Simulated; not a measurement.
Steps of a relaxation of C₂H₅BCl₂, SMILES `CCB(Cl)Cl` with RKS PBE0-D4/def2-TZVP.

```sh
$ dft run in.yaml --threads 2 --pin off --events-out ev --progress --plain --max-ram 31744MiB --backend cuda --devices 0, --max-vram 18GiB
```

```yaml
crystal:
  periodic: [false, false, false]
  atoms:
    - {symbol: C, position_ang: [-0.594420, -0.664371, 0.908412]}
    - {symbol: C, position_ang: [0.482308, 0.206881, 0.255598]}
    - {symbol: B, position_ang: [0.302858, 0.585640, -1.255845]}
    - {symbol: Cl, position_ang: [-1.021433, -0.051331, -2.233233]}
    - {symbol: Cl, position_ang: [1.452037, 1.671792, -2.046061]}
    - {symbol: H, position_ang: [-0.707561, -1.632283, 0.380084]}
    - {symbol: H, position_ang: [-1.585568, -0.168090, 0.884244]}
    - {symbol: H, position_ang: [-0.354789, -0.884415, 1.967971]}
    - {symbol: H, position_ang: [1.485743, -0.277073, 0.328820]}
    - {symbol: H, position_ang: [0.623827, 1.161849, 0.812911]}
basis:
  gaussian: {orbitals: def2-TZVP}
hamiltonian: {xc: pbe0, dispersion: d4}
relax: {f_tol: 0.005, max_steps: 150}
```

Positions (Å) and forces (eV/Å) along the path, 9 of 9 steps:

```xyz
10
step=1 energy=-27869.9097 eV
C    -0.594   -0.664    0.908   -0.237   -0.169    0.074
C     0.482    0.207    0.256    0.340    0.162    0.114
B     0.303    0.586   -1.256   -0.061   -0.034   -0.027
Cl   -1.021   -0.051   -2.233    0.295    0.153    0.196
Cl    1.452    1.672   -2.046   -0.249   -0.241    0.182
H    -0.708   -1.632    0.380    0.079    0.473    0.250
H    -1.586   -0.168    0.884    0.492   -0.219    0.007
H    -0.355   -0.884    1.968   -0.080    0.130   -0.519
H     1.486   -0.277    0.329   -0.477    0.190   -0.031
H     0.624    1.162    0.813   -0.103   -0.445   -0.246
10
step=2 energy=-27869.9396 eV
C    -0.591   -0.661    0.902   -0.074   -0.060    0.046
C     0.482    0.206    0.256    0.111    0.048    0.018
B     0.298    0.579   -1.247   -0.023    0.020   -0.091
Cl   -1.023   -0.046   -2.223    0.149    0.072    0.113
Cl    1.446    1.658   -2.032   -0.109   -0.106    0.075
H    -0.696   -1.620    0.381    0.020    0.136    0.074
H    -1.571   -0.170    0.875    0.141   -0.067    0.003
H    -0.351   -0.873    1.950   -0.033    0.029   -0.142
H     1.473   -0.276    0.331   -0.151    0.064   -0.013
H     0.616    1.151    0.809   -0.032   -0.136   -0.083
10
step=3 energy=-27869.9431 eV
C    -0.589   -0.661    0.901   -0.001    0.003   -0.006
C     0.479    0.206    0.254    0.000    0.004    0.006
B     0.297    0.582   -1.245    0.001   -0.019   -0.046
Cl   -1.020   -0.039   -2.217    0.007    0.013    0.016
Cl    1.448    1.648   -2.028   -0.013   -0.006    0.018
H    -0.692   -1.617    0.385    0.000   -0.011   -0.005
H    -1.566   -0.174    0.874   -0.011    0.004    0.000
H    -0.350   -0.870    1.946    0.005    0.002    0.006
H     1.466   -0.273    0.328    0.010   -0.002    0.001
H     0.609    1.147    0.805    0.001    0.012    0.011
10
step=4 energy=-27869.9432 eV
C    -0.588   -0.664    0.900    0.003   -0.002    0.005
C     0.479    0.206    0.254   -0.002    0.025   -0.032
B     0.296    0.579   -1.247    0.004   -0.009    0.030
Cl   -1.032   -0.023   -2.211    0.002    0.005   -0.005
Cl    1.456    1.638   -2.026   -0.001    0.001   -0.015
H    -0.684   -1.623    0.387    0.000   -0.001    0.002
H    -1.567   -0.181    0.867    0.000   -0.001    0.000
H    -0.350   -0.866    1.947   -0.003   -0.002    0.001
H     1.469   -0.267    0.332    0.003   -0.007    0.006
H     0.603    1.150    0.800   -0.005   -0.009    0.008
10
step=5 energy=-27869.9434 eV
C    -0.587   -0.666    0.900    0.000    0.001    0.000
C     0.479    0.208    0.254    0.000   -0.004    0.005
B     0.297    0.580   -1.246    0.000    0.003    0.001
Cl   -1.038   -0.012   -2.208   -0.002   -0.001    0.002
Cl    1.462    1.627   -2.033    0.003    0.001   -0.002
H    -0.678   -1.625    0.387    0.001   -0.001   -0.003
H    -1.567   -0.187    0.864   -0.001    0.001   -0.002
H    -0.351   -0.867    1.947    0.002    0.002    0.002
H     1.469   -0.262    0.336   -0.002    0.001    0.000
H     0.597    1.152    0.803   -0.002   -0.002   -0.003
10
step=6 energy=-27869.9434 eV
C    -0.585   -0.669    0.898   -0.003   -0.001    0.002
C     0.478    0.210    0.255   -0.003    0.000    0.012
B     0.295    0.582   -1.245    0.020   -0.016   -0.002
Cl   -1.051    0.006   -2.202   -0.004    0.006    0.003
Cl    1.475    1.608   -2.040   -0.006    0.004    0.001
H    -0.668   -1.630    0.388    0.002    0.008    0.001
H    -1.569   -0.196    0.858    0.008   -0.003   -0.001
H    -0.351   -0.866    1.947    0.000    0.002   -0.005
H     1.471   -0.253    0.340   -0.012    0.007   -0.005
H     0.588    1.156    0.803   -0.001   -0.007   -0.007
10
step=7 energy=-27869.9434 eV
C    -0.583   -0.671    0.897   -0.003    0.000   -0.002
C     0.477    0.211    0.255    0.003   -0.014    0.011
B     0.296    0.581   -1.246    0.004    0.011   -0.002
Cl   -1.061    0.022   -2.196    0.001    0.000   -0.001
Cl    1.482    1.597   -2.044   -0.006   -0.007    0.004
H    -0.660   -1.635    0.390    0.001    0.006    0.001
H    -1.569   -0.203    0.852    0.005   -0.002    0.000
H    -0.353   -0.864    1.947    0.000    0.001   -0.003
H     1.472   -0.247    0.345   -0.006    0.006   -0.002
H     0.581    1.158    0.802    0.001    0.001   -0.007
10
step=8 energy=-27869.9434 eV
C    -0.584   -0.671    0.898    0.000    0.001   -0.001
C     0.477    0.210    0.255   -0.001   -0.008    0.004
B     0.296    0.581   -1.246    0.004    0.005    0.003
Cl   -1.060    0.020   -2.197   -0.001    0.000   -0.003
Cl    1.481    1.599   -2.043   -0.003   -0.002    0.000
H    -0.661   -1.634    0.390    0.000    0.002    0.000
H    -1.569   -0.202    0.853    0.002   -0.001    0.000
H    -0.352   -0.864    1.947    0.000    0.000    0.000
H     1.472   -0.248    0.344   -0.002    0.002   -0.001
H     0.582    1.158    0.801    0.001    0.002   -0.003
10
step=9 energy=-27869.9434 eV
C    -0.583   -0.671    0.898    0.001    0.001   -0.001
C     0.477    0.210    0.255   -0.002   -0.004    0.000
B     0.296    0.581   -1.246    0.003    0.001    0.004
Cl   -1.061    0.022   -2.196   -0.001    0.000   -0.002
Cl    1.482    1.597   -2.043   -0.001    0.000   -0.001
H    -0.660   -1.634    0.390    0.000    0.000    0.000
H    -1.569   -0.203    0.853    0.000    0.000    0.000
H    -0.352   -0.864    1.947    0.000   -0.001    0.001
H     1.472   -0.247    0.345    0.000    0.001    0.000
H     0.581    1.158    0.801    0.000    0.002    0.000
```

Hardware: 2 threads of an AMD EPYC 7R13 on a shared host and a share of an NVIDIA H100 80 GB. Wall time 10 s, peak host memory 0.85 GiB.
